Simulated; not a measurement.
All-electron atom: neutral flerovium in [Rn] 5f14 6d10 7s2 7p2 (a chosen configuration; the ground configuration is not known).

Calculated with a radial shooting solver on a logarithmic mesh with Libxc functionals: non-relativistic Kohn-Sham, exchange-only B88, spin-polarised, spherical densities, point nucleus; open shells are filled with parallel spins first (spin-orbit coupling, left out, can overturn this in heavy ions); relativity is left out, which matters for an element this heavy.

Energy parts (eV):
| part | energy |
|---|---|
| total | -1161699.72 |
| kinetic | 1161699.72 |
| electron-nucleus | -2752142.86 |
| Hartree | 445398.08 |
| exchange | -16654.65 |

Orbitals (lengths in bohr, moments of r in powers of bohr):
orbital  occ.  eigenvalue (eV)   <1/r>
1s up       1        -156806.9   113.4
1s down     1        -156806.8   113.4
2s up       1        -28418.19   27.14
2s down     1        -28418.19   27.14
2p up       3        -27687.12   27.20
2p down     3        -27687.12   27.20
3s up       1        -7708.322   10.89
3s down     1        -7708.318   10.89
3p up       3        -7333.288   10.87
3p down     3        -7333.283   10.87
3d up       5        -6631.573   10.85
3d down     5        -6631.568   10.85
4s up       1        -2201.145   5.143
4s down     1        -2201.138   5.143
4p up       3        -2015.165   5.080
4p down     3        -2015.157   5.080
4d up       5        -1665.067   4.960
4d down     5        -1665.060   4.960
4f up       7        -1171.029   4.788
4f down     7        -1171.022   4.788
5s up       1        -551.6742   2.556
5s down     1        -551.6607   2.556
5p up       3        -469.3099   2.476
5p down     3        -469.2955   2.477
5d up       5        -319.0074   2.307
5d down     5        -318.9908   2.307
5f up       7        -124.8045   1.992
5f down     7        -124.7825   1.992
6s up       1         -94.9478   1.179
6s down     1         -94.9103   1.179
6p up       3         -66.7370   1.088
6p down     3         -66.6911   1.088
6d up       5         -21.7892  0.8622
6d down     5         -21.6186  0.8672
7s up       1          -8.2428  0.4238
7s down     1          -6.9502  0.4341
7p up       2          -3.4393  0.3309
7p down     0          -1.9885  0.3275

The highest occupied level is 7p up at -3.439 eV. The electron density at the nucleus is 1.077e+06 e/bohr^3. Summed over all electrons, <r^2> = 105.1 bohr^2, which gives a Langevin (diamagnetic) susceptibility term of -83.3 x 10^-6 cm^3/mol. Virial ratio -V/T = 2.00000.

The run behind this took 0.33 s of wall time on one thread (processor not recorded).
